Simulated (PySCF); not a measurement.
Compound: C5H6O2S2.
Atom-mapped SMILES: `[CH3:1][S:2](=[O:3])(=[O:4])[c:5]1[cH:6][cH:7][cH:8][s:9]1` (hydrogens: H10, H11, H12 on C1; H13 on C6; H14 on C7; H15 on C8)

Computed with PySCF at wB97X-D/pcSseg-2, non-relativistic, on one gas-phase PBE0-D3(BJ)/def2-TZVP geometry that isn't relaxed in the solvent. The solvent is an IEF-PCM continuum (Bondi radii, 1.10 Å for H, scaled by 1.2). Specific hydrogen bonds and non-electrostatic terms are outside this model.

Gas phase at wB97X-D/pcSseg-2: HOMO -9.48 eV, LUMO 0.16 eV, dipole 5.12 D.

What does the continuum do to the energy, the frontier levels and the dipole at wB97X-D/pcSseg-2 in chloroform?

```json
{"solvent": "chloroform", "ε": "4.711", "E(solvent) − E(gas) (kcal/mol)": "-7.66", "polarisation term (kcal/mol)": "-8.75", "distortion of the solute (kcal/mol)": "1.09", "HOMO (eV)": "-9.31", "LUMO (eV)": "0.32", "dipole (D)": "6.25"}
```

Polarisation term: ½ Σ q·V over the induced surface charges. Distortion: the rise of the solute's own energy as its density leaves the gas-phase optimum.

Which radius a makes the point-dipole formula ΔE = −[(ε − 1)/(2ε + 1)]·μ²/a³ give the value in chloroform, with the gas-phase dipole?

μ = 2.013 au and |ΔE| = 0.01221 Eh give a = 2.60 Å; the farthest nucleus lies 3.69 Å from the centroid of the nuclei, so such a sphere wouldn't even hold the nuclei. The formula assumes a rigid point dipole at the centre of a sphere.

The run took 4.3 min wall, 8.7 min CPU on 2 threads of an Intel Xeon at 2.50 GHz, no GPU, shared host with 64 logical CPUs at a one-minute load of 61, and the process peaked at 3.0 GiB of memory. This is the whole shielding run at wB97X-D/pcSseg-2 in chloroform, SCF included.

The values belong to the conformer `[CH3:1][S:2](=[O:3])(=[O:4])[c:5]1[cH:6][cH:7][cH:8][s:9]1`: C1–S2–C5–C6 93°.

wB97X-D is run here without its empirical dispersion term; that term would change no orbital, density or response property at a fixed geometry.
